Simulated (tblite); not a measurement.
Species: C5H11NO2Si.
Structure used (GFN2-xTB), in Å, numbered top down from 1:
```xyz
20
C5H11NO2Si angstrom
C     -0.1923   -2.1763   -0.7621
C      0.1958   -0.8187   -0.2722
N      1.3599   -0.3904   -0.4031
Si     2.2256    1.0545   -0.0825
C     -0.9366   -0.0224    0.3822
C     -0.8397   -0.0990    1.8992
O     -0.8427    1.3588    0.0057
C     -1.0405    1.6178   -1.2724
O     -1.3260    0.8259   -2.1219
H      0.6920   -2.7316   -1.0586
H     -0.7376   -2.7221    0.0056
H     -0.8460   -2.0569   -1.6255
H      2.4302    1.6267   -1.4115
H      3.4463    0.5218    0.5198
H      1.6689    2.0803    0.8090
H     -1.9005   -0.4090    0.0283
H      0.1344    0.2609    2.2197
H     -0.9656   -1.1277    2.2255
H     -1.6115    0.5176    2.3531
H     -0.9192    2.7005   -1.4414
```

Method: GFN2-xTB as coded in tblite; computed harmonic values from a numerical Hessian at the method's own geometry, unscaled. The method is semi-empirical: single wavenumbers can be off by several per cent or more. Modes of hydrogen on silicon can be 10 to 20 % off. One conformer, not necessarily the lowest.

Harmonic wavenumbers (cm⁻¹): 42.4, 57.0, 83.2, 131.6, 153.6, 158.1, 178.5, 180.5, 232.1, 256.2, 300.8, 377.4, 396.3, 553.1, 565.8, 574.0, 623.2, 734.4, 749.2, 759.9, 808.9, 838.2, 860.3, 909.8, 936.1, 982.5, 1023.8, 1083.6, 1093.0, 1123.7, 1159.8, 1165.0, 1262.8, 1296.4, 1346.9, 1369.6, 1394.0, 1451.3, 1458.3, 1468.6, 1482.9, 1779.3, 1786.2, 2198.1, 2271.3, 2273.9, 2837.7, 2910.6, 3010.8, 3021.7, 3041.9, 3050.0, 3052.8, 3066.9.

A = 1449, B = 1212, C = 1059 MHz; mass 145.056 u (most abundant isotopes); point group C1, symmetry number 1.

Task: What is the zero-point energy?

Result: ½Σν̃ = 32962 cm⁻¹ = 394.31 kJ/mol.

Task: What is S at 200 K and 1 bar for an ideal gas of classical rigid rotors and harmonic oscillators?

Result: Translation 162.63, rotation 118.60, vibration 105.92: S = 387.1 J/(mol K).

Task: And Cp and H(200 K) − H(0)?

Result: Cp = 140.38 J/(mol K), of which vibrations give 107.12 (their classical limit is 54 R = 449.0); H(200 K) − H(0) = 18.08 kJ/mol without the zero-point energy, 11.42 from vibrations.

Task: How do the functions run with temperature in this model?

Result: 
| T (K) | S (J/(mol K)) | Cp (J/(mol K)) | H − H(0) (kJ/mol) | G − H(0) (kJ/mol) | ln q(vib) |
| --- | --- | --- | --- | --- | --- |
| 50 | 252.8 | 62.7 | 2.25 | -10.39 | 0.72 |
| 100 | 306.9 | 95.0 | 6.24 | -24.45 | 2.35 |
| 298.15 | 451.3 | 183.7 | 33.98 | -100.57 | 9.15 |
| 373.15 | 496.0 | 215.4 | 48.96 | -136.10 | 11.55 |
| 500 | 565.7 | 261.9 | 79.34 | -203.51 | 15.46 |
| 750 | 685.3 | 327.7 | 153.65 | -360.34 | 22.67 |
| 1000 | 785.9 | 370.8 | 241.33 | -544.59 | 29.24 |

q(vib) and H(0) count from the zero-point level.

Task: What must be added to the electronic energy to get the Gibbs energy at 200 K and 1 bar?

Result: ZPE + [H(200 K) − H(0)] − T·S = 394.31 + 18.08 − 77.43 = 334.96 kJ/mol.

Task: Which modes carry the vibrational entropy at 200 K?

Result: 42.4 cm⁻¹: 18.22; 57.0 cm⁻¹: 15.78; 83.2 cm⁻¹: 12.71; 131.6 cm⁻¹: 9.07; 153.6 cm⁻¹: 7.89; 158.1 cm⁻¹: 7.68 J/(mol K); the other 48 give 34.56 together.

Hindered rotation and anharmonicity are outside this model. Other conformers, if any are populated, would add a mixing term that is left out. The structure is chiral; the term R ln 2 for an equal mix with its mirror image is left out.

Time: 0.67 s of wall time. Hardware: Arm Neoverse V2, one thread, shared host with 32 logical CPUs at a one-minute load of 36. This covers the Hessian and the dipole derivatives.
